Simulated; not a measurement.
Ideal-gas functions of ClH₃InOSi, SMILES `[SiH3][O][In][Cl]` radical at 400 K and 1 bar, from a frequency run at PBE0-D4/def2-TZVP.

Molar mass 197.38 g/mol, point group Cs (symmetry number 1), electronic degeneracy 2, moments of inertia 60.707, 518.728, 573.604 u Å². Harmonic wavenumbers (cm⁻¹, unscaled): 18, 47, 58, 123, 335, 422, 717, 724, 949, 958, 970, 986, 2191, 2197, 2223.

Use S(trans) = R[1.5 ln M + 2.5 ln T − 1.1517]; rotational temperatures θ = 24.2544 K / I; S(rot) = R[ln(√π/σ · √(T³/θAθBθC)) + 1.5]; for each mode x = 1.438777 ν̃/T, S = R[x/(eˣ − 1) − ln(1 − e⁻ˣ)] and H = RT x/(eˣ − 1); 1 cm⁻¹ = 0.0119627 kJ/mol; R = 8.31446 J/(mol·K).

Question: By hand: the entropy, in J/(mol·K).

Answer: Translation 180.9. Rotation: θ = 0.3995, 0.0468, 0.0423 K, giving 121.6. Vibration, mode by mode: 31.08, 23.10, 21.36, 15.16, 7.25, 5.60, 2.42, 2.37, 1.24, 1.21, 1.17, 1.12, 0.03, 0.03, 0.03, in all 113.2. Electronic 5.8. Sum 421.5 J/(mol·K).

Question: By hand: H − E and G − E in kJ/mol, counted from the electronic energy.

Answer: Zero-point energy ½ × 12918 × 0.0119627 = 77.3; thermal vibration 17.9; translation, rotation and pV give 4 RT = 13.3. H − E = 108.5 kJ/mol, and G − E = 108.5 − 400 × 421.5/1000 = -60.1 kJ/mol.

Vibration gives 27 % of the entropy, 90.7 J/(mol·K) of it from the modes under 150 cm⁻¹: soft modes count most, and the harmonic formula is weakest for them. The sum counts one conformer and one mirror image; others add a mixing term.

Wall times of runs on this molecule (7 atoms): PBE0-D4/def2-TZVP relaxation, 23 s; PBE0-D4/def2-TZVP vibrational analysis, 61 s. They ran on 4 threads of Intel Xeon 6985P-C. The hosts were shared, so the times are rough. The program was a development build.
